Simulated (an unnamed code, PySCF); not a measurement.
Gas-phase reaction 6 R1 + R2 → 3 P1 + 4 P2, each structure at its B3LYP-D3(BJ)/def2-SVP stationary point, reached from a drawn start (curvature not checked).
R1, H2 (SMILES [H][H]) (charge 0, multiplicity 1):
| atom | x (Å) | y (Å) | z (Å) |
|---|---|---|---|
| H | 0.0000 | 0.0000 | 0.3804 |
| H | 0.0000 | 0.0000 | -0.3804 |
P1, H2O (SMILES O) (charge 0, multiplicity 1):
```xyz
3

O      0.0000     0.0000     0.4007
H      0.0000     0.7570    -0.2004
H      0.0000    -0.7570    -0.2004
```
P2: SiH4 (SMILES [SiH4]), charge 0, multiplicity 1.
R2: H10O3Si4 (SMILES [SiH3]O[SiH](O[SiH3])O[SiH3]), charge 0, multiplicity 1.

P less R. No zero-point or thermal terms. One arrangement of each flexible species, with no search for the lowest.

Correlated levels freeze the cores.

Programs: unnamed code (Gaussian orbitals); PySCF for the D3/D4 terms. No computed number here is a measurement.

**Question.** One of these levels gives 120.09 kcal/mol for the reaction energy. Which one is it?
A) BLYP-D3(BJ)/def2-TZVPP
B) HF/cc-pV(D+d)Z
C) MP2/cc-pV(T+d)Z
D) PBE0/def2-TZVPP

**Answer.** A, BLYP-D3(BJ)/def2-TZVPP. The others give 87.52 (HF/cc-pV(D+d)Z), 101.68 (PBE0/def2-TZVPP), 130.64 (MP2/cc-pV(T+d)Z)

The unnamed code is an electronic-structure program.
